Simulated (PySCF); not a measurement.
**Two-component Hartree-Fock for Mt⁸⁸⁺ (meitnerium, charge +88)**

Start: [Ar] 3d3; 3d3/2 filled at m_j = -1/2, +1/2, +3/2. Calculated with PySCF 2.14 in an uncontracted even-tempered set (14 s from 40 bohr⁻², ratio 2.8; 13 p from 52 bohr⁻², ratio 2.8; 8 d from 52 bohr⁻², ratio 2.8; 3 f from 160 bohr⁻², ratio 3): generalised Hartree-Fock with the X2C-1e Hamiltonian and a Gaussian nucleus; one run each with spin-orbit coupling (SO) switched off, then screened by Boettger's factors.

```
spinor shell  electrons  ε, spin-free (eV)  ε, screened SO (eV)  weight of nominal j (screened SO)  rms radius, screened SO (bohr)
       1s1/2          2          -186884.5            -186622.3                              1.000                          0.0114
       2s1/2          2           -44046.9             -43955.2                              1.000                          0.0465
       2p1/2          2           -35761.4             -42968.3                              1.000                          0.0381
       2p3/2          4           -35761.4             -33578.8                              1.000                          0.0498
       3s1/2          2           -16849.2             -16820.6                              1.000                           0.117
       3p1/2          2           -14510.7             -16431.4                              1.000                           0.109
       3p3/2          4           -14510.7             -13898.6                              1.000                           0.131
       3d3/2          3           -13197.6             -13448.0                              1.000                           0.110
```

| quantity | spin-free | screened SO |
| --- | --- | --- |
| E (hartree) | -33531.33761 | -33842.17180 |
| M_J | 3/2 | 3/2 |
| ⟨J²⟩ | 6.750 | 3.751 |
| ⟨L²⟩ | 12.000 | 7.671 |
| ⟨S²⟩ | 3.750 | 2.348 |

Each row is a mean over spinors that exchange with the open shell spreads, by up to 45.568 eV (3p1/2).

Breit and QED terms are absent; they matter most for the inner s and p1/2 levels.

Densities and radii are taken from the X2C orbitals without a picture-change correction, which distorts them close to the nucleus.

Without spin-orbit coupling the j labels of p, d and f shells carry no meaning; the spin-free column gives the mean over the occupied spinors of each nl shell, and its ⟨J²⟩ belongs to a mixture of degenerate components.

Timing: of two timed runs behind this, the shorter took 7.7 s of wall time and the longer 16 s, on one thread of Arm Neoverse N1. The hosts were shared, so the times are rough. Work shared with other runs, such as the integrals, isn't counted.
